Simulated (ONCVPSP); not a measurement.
## Building the ONCV potential for technetium (PW91, fully relativistic).

- Element: technetium
- Generator: ONCVPSP 4.0.1
- Type: optimised norm-conserving Vanderbilt (ONCV)
- Functional: PW91
- Relativity: fully relativistic
- Frozen core: [Ar] 3d10
- Valence charge: 15
- Reference configuration: 4s2 4p6 4d5 5s2
- Partial waves: 4s+5s: rc 1.80 bohr, ncon 5, nbas 10, qcut 5.6 1/bohr, 2 projectors; 4p: rc 1.60 bohr, ncon 4, nbas 8, qcut 7.1 1/bohr, 2 projectors, debl 3.6 Ha; 4d: rc 2.25 bohr, ncon 4, nbas 9, qcut 7.7 1/bohr, 2 projectors, debl 1.4 Ha
- Local potential: polynomial inside 1.15 bohr (lpopt 5, dvloc0 4 Ha)
- Core correction: Teter function, parameters optimised by the program

Open shells are filled in proportion to 2j + 1.

All-electron outer shells of the reference configuration (PW91, scalar-relativistic, ld1.x):

```tsv
shell	level (eV)	outermost node (bohr)	outermost maximum (bohr)
3d	-250.04	–	0.31
4s	-73.44	0.50	0.95
4p	-45.39	0.51	1.03
4d	-6.71	0.50	1.27
5s	-5.10	1.28	2.72
```

What the tests gave:

| Quantity | Value |
| --- | --- |
| Cutoffs needed | 18 Ha and 53 Ha (the cutoffs (Ha) at which the residual kinetic energy of the hardest occupied pseudo-wave falls to 1 and 0.1 mHa per electron) |
| Ghost test | no bound ghost flagged; no localised positive-energy state flagged |
| Largest excitation error | -465 meV (all-electron minus pseudo) for 4s2 4p6 4d4 5s0, out of 4 test configurations |
| rms error of d²Exc/dni dnj | 7.17 mHa without and 0.92 mHa with the model core |

Generation and tests took about 8.4 s on one core of a shared server CPU.
